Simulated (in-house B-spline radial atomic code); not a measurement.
Checks on a self-consistent run for Lr3+, [Rn] (5f5/2)6 (5f7/2)7 7s1. Computed with a radial B-spline atomic code at the basis-set limit: Dirac-Hartree-Fock, average of the jj configuration, Fermi nucleus of rms radius 5.94651 fm.

| orbital | q | ε (Eh) | <1/r> | <r²> | small-component weight |
| --- | --- | --- | --- | --- | --- |
| 1s1/2 | 2 | -5667.51038 | 152.528 | 0.000187019 | 0.16672 |
| 2s1/2 | 2 | -1116.03603 | 39.6941 | 0.0026981 | 0.040276 |
| 2p1/2 | 2 | -1080.06556 | 39.7622 | 0.00180535 | 0.040565 |
| 2p3/2 | 4 | -828.84442 | 25.9988 | 0.00295586 | 0.032466 |
| 3s1/2 | 2 | -295.98500 | 14.2064 | 0.017572 | 0.014048 |
| 3p1/2 | 2 | -279.40901 | 14.1317 | 0.0155913 | 0.014038 |
| 3p3/2 | 4 | -219.34131 | 10.4846 | 0.0215625 | 0.011665 |
| 3d3/2 | 4 | -193.90028 | 10.3659 | 0.0159888 | 0.01152 |
| 3d5/2 | 6 | -182.70750 | 9.7276 | 0.0175408 | 0.010971 |
| 4s1/2 | 2 | -82.96004 | 6.07302 | 0.0797371 | 0.005295 |
| 4p1/2 | 2 | -75.15373 | 5.96829 | 0.0784158 | 0.0052011 |
| 4p3/2 | 4 | -58.45181 | 4.75375 | 0.102825 | 0.004342 |
| 4d3/2 | 4 | -46.25262 | 4.57485 | 0.0995307 | 0.004105 |
| 4d5/2 | 6 | -43.32430 | 4.34926 | 0.106889 | 0.0039001 |
| 4f5/2 | 6 | -27.27028 | 4.10867 | 0.0951132 | 0.003534 |
| 4f7/2 | 8 | -26.44164 | 4.02198 | 0.0986459 | 0.0034452 |
| 5s1/2 | 2 | -21.06524 | 2.73768 | 0.325693 | 0.0018283 |
| 5p1/2 | 2 | -17.72007 | 2.62508 | 0.345826 | 0.0017228 |
| 5p3/2 | 4 | -13.31054 | 2.16923 | 0.451225 | 0.0013985 |
| 5d3/2 | 4 | -8.37391 | 1.94738 | 0.540427 | 0.0011674 |
| 5d5/2 | 6 | -7.66587 | 1.85706 | 0.582922 | 0.0010919 |
| 5f5/2 | 6 | -2.06408 | 1.40513 | 1.03108 | 0.00066387 |
| 5f7/2 | 7 | -1.94310 | 1.36538 | 1.09652 | 0.00063323 |
| 6s1/2 | 2 | -4.27025 | 1.15713 | 1.54247 | 0.00046473 |
| 6p1/2 | 2 | -3.12542 | 1.05376 | 1.83215 | 0.00039572 |
| 6p3/2 | 4 | -2.31420 | 0.849582 | 2.59895 | 0.00027358 |
| 7s1/2 | 1 | -1.11339 | 0.446991 | 8.87138 | 8.0927e-05 |

Electron-electron repulsion V_ee = 13130.9222 hartree.

Task: What total energy follows from the eigenvalues?

Result: The eigenvalues count the repulsion twice, so E = Σqε - V_ee = -24574.198 - 13130.922 = -37705.120 hartree; the run printed -37705.120.

Task: Does the Dirac virial theorem hold?

Result: For a point nucleus E = -2c²Σq·w, with w the small-component weight. Here Σq·w = 1.0019 and c = 137.0360, so the ratio E/(-2c²Σq·w) is 1.002008; the finite nucleus accounts for the departure from 1.

Task: What diamagnetic shielding (Lamb formula) and susceptibility (Langevin formula) do the radii give?

Result: σ = (α²/3)Σq<1/r> = 975.319/(3·137.036²) = 17312 ppm, and χ = -0.79199×10⁻⁶·Σq<r²> = -41.31×10⁻⁶ cm³/mol with Σq<r²> = 52.156 bohr². Both are non-relativistic formulas without the paramagnetism of open shells; for so heavy an element the full relativistic shielding is larger by tens of per cent and can be twice as large.

The calculation behind this took 1.3 s (wall time) on one thread (processor not recorded).
